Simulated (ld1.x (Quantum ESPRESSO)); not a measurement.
polonium: TM pseudisation with PBEsol, scalar-relativistic reference atom.

Po (Z = 84), norm-conserving Troullier–Martins (Kleinman–Bylander form), made with ld1.x (Quantum ESPRESSO) 7.5 (PBEsol, scalar-relativistic). Core [Xe] 4f14 5d10, reference 6s2 6p4. Waves: 6p (bound): rc 2.48 bohr; 6d channel at 0.1 Ry: rc 1.80 bohr; 6s (bound): rc 1.45 bohr. Local part: the s channel. Core correction: none.

Poles of the logarithmic derivatives, all-electron (AE) and pseudo (PS). s: poles at -0.4 (AE) and -0.4, 2.2 (PS) Ry. p: poles at 1.3 (AE) and 1.3 (PS) Ry. d: poles at -2.4, 4.0 (AE) and -2.9, 3.6 (PS) Ry. Test radius 2.69 bohr.

* Cutoffs needed: 60 Ry and 160 Ry (the cutoffs (Ry, on a coarse ladder) from which the occupation-weighted sum of valence levels, in a spherical-Bessel basis at the reference potential, stays within 10 and 1 mRy of its value at 400 Ry)
* Ghost test: ghost state, extra bound levels that the all-electron valence spectrum of the same l lacks: d at -40.6 eV; a true bound ghost makes a file unfit for plane-wave use (spherical-Bessel basis up to 400 Ry, 20 bohr box)
* Largest excitation error: +70 meV (all-electron minus pseudo) for 6s0 6p6, out of 7 test configurations

The calculation behind this took 3 s of wall time on one thread (processor not recorded).
